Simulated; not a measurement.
Molecule: CH$_{2}$N, net charge 0, doublet state. SMILES: [CH2][N]
Coordinates optimised at B3LYP-D3(BJ)/def2-TZVP:
```xyz
4

C     -0.0120     0.0143    -0.5005
N      0.0177    -0.0210     0.7362
H      0.8654     0.3150    -1.0886
H     -0.9171    -0.2537    -1.0620
```
Charge 0, spin multiplicity 2.

Quantity: vertical electron affinity (to the singlet state of charge -1; a negative value means that the extra electron is unbound and the number depends on the basis; each state is the SCF solution reached for its spin; the UHF <S^2> is 0.93 for the doublet (pure: 0.75)), in eV. Cores are frozen in the correlated levels unless marked. UHF or UKS for open shells. Spin-orbit coupling is left out. No relativistic terms. Anions need diffuse functions: aug- sets have them; def2-D sets add few. Basis-set limits of correlation are two-point, X^-3; Hartree-Fock from the larger set.

CCSD(T)/CBS(def2-TZVPPD,def2-QZVPPD) gives 0.32 eV.

**Question.** Another calculation gave 0.11 eV. Which level was it?
(A) r2SCAN/def2-TZVPD
(B) SVWN5/def2-TZVPD
(C) PBE/def2-TZVPD
(D) BHLYP/def2-TZVPD

**Answer.** A, r2SCAN/def2-TZVPD. The others give 0.31 (PBE), 0.57 (SVWN5), -0.02 (BHLYP) eV.
